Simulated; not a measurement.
The numbers below are computed, except where a source is named.
Md, configuration [Rn] 5f13 7s2 (the NIST ground configuration).

Level of theory: scalar-relativistic Kohn-Sham, PBE, spin-unpolarised, spherical densities, point nucleus (a radial shooting solver on a logarithmic mesh with Libxc functionals).

Energy parts (hartree):
part                       energy
total                 -35654.0055
kinetic                44093.9113
electron-nucleus      -92273.7155
Hartree                13087.3087
exchange-correlation    -561.5101

Orbitals (lengths in bohr, moments of r in powers of bohr; r(90%) holds 90 % of the orbital's charge):
orbital  occ.  eigenvalue (hartree)      <r^2>  r(90%)
1s          2             -5390.859  0.0001975  0.0221
2s          2             -1045.896   0.002916  0.0776
2p          6             -834.0036   0.002774  0.0779
3s          2             -271.5765    0.01875   0.188
3p          6             -214.0740    0.02106   0.202
3d         10             -171.8211    0.01770   0.190
4s          2             -72.72853    0.08491   0.392
4p          6             -54.05562     0.1023   0.433
4d         10             -37.95275     0.1105   0.457
4f         14             -21.77234     0.1041   0.459
5s          2             -16.73183     0.3445   0.782
5p          6             -10.73703     0.4484   0.897
5d         10              -5.19999     0.6042    1.06
6s          2              -2.27892      1.684    1.75
6p          6              -0.92818      2.856    2.32
5f         13              -0.19793      1.496    1.77
7s          2              -0.15017      16.56    5.68

The highest occupied level is 7s at -4.086 eV. For comparison, the ionisation energy in NIST's Atomic Spectra Database is 6.6 eV (semi-empirical). In exact Kohn-Sham theory the highest level is minus the ionisation energy, but local and semilocal functionals leave it too shallow, through self-interaction and a potential that decays too fast; potentials with the right tail come closer. Summed over all electrons, <r^2> = 86.21 bohr^2, which gives a Langevin (diamagnetic) susceptibility term of -68.3 x 10^-6 cm^3/mol. The density falls to 0.001 e/bohr^3 at r = 4.98 bohr.

Beside tabulated values, note that spin-unpolarised runs miss the spin-polarisation part of the exchange energy of open shells, and scalar-relativistic runs lack spin-orbit coupling.

Time and hardware: the run behind this took 3.4 s of wall time on one thread (processor not recorded).
